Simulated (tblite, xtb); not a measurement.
C$_{6}$H$_{11}$N$_{2}$ (SMILES CC(C)(C)N=CC=[N]), doublet, at a GFN2-xTB geometry. Base run: GFN1-xTB (xtb 6.7.1).

Geometry (Å):
```xyz
19

C     -1.3143    -0.0632     1.5596
C     -1.1751     0.0010     0.0354
C     -1.8357    -1.2254    -0.6082
C     -1.8305     1.2801    -0.5022
N      0.1761     0.0189    -0.4549
C      1.2213    -0.0122     0.2269
C      2.5370     0.0147    -0.4732
N      3.6380    -0.0100     0.0561
H     -2.3677    -0.0723     1.8265
H     -0.8533    -0.9676     1.9521
H     -0.8496     0.8028     2.0271
H     -2.8967    -1.2424    -0.3742
H     -1.3785    -2.1392    -0.2353
H     -1.7099    -1.1908    -1.6868
H     -1.3695     2.1572    -0.0535
H     -2.8914     1.2817    -0.2674
H     -1.7046     1.3362    -1.5798
H      1.3010    -0.0583     1.3144
H      2.4051     0.0610    -1.5619
```
Charge 0, spin multiplicity 2.
All else is at xtb's defaults.
Base energy -24.88662 Eh.

Programs used: tblite, xtb; a row that names a program was run with it.

Variants of this job, named by their change:

```tsv
change	ΔE vs base (kcal/mol)	dipole (D)	G_solv (kcal/mol)	SCF cycles
base	0.000	3.90	-	10
gbsa = acetonitrile	-7.29	4.85	-8.06	11
program = tblite; method = gfn1; option = (--etemp, 2000)	-0.164	-	-	-
gbsa = toluene	-7.56	4.60	-7.95	11
file = coord	0.000	3.90	-	10
alpb = benzene	-7.91	4.36	-8.12	11
alpb = chcl3	-8.64	4.44	-9.06	11
acc = 0.0001	0.000	3.90	-	16
etemp = 10000	-36.52	5.55	-	10
```

ALPB and GBSA are two models with their own fitted parameters for each solvent, which aren't always the measured dielectric constant.
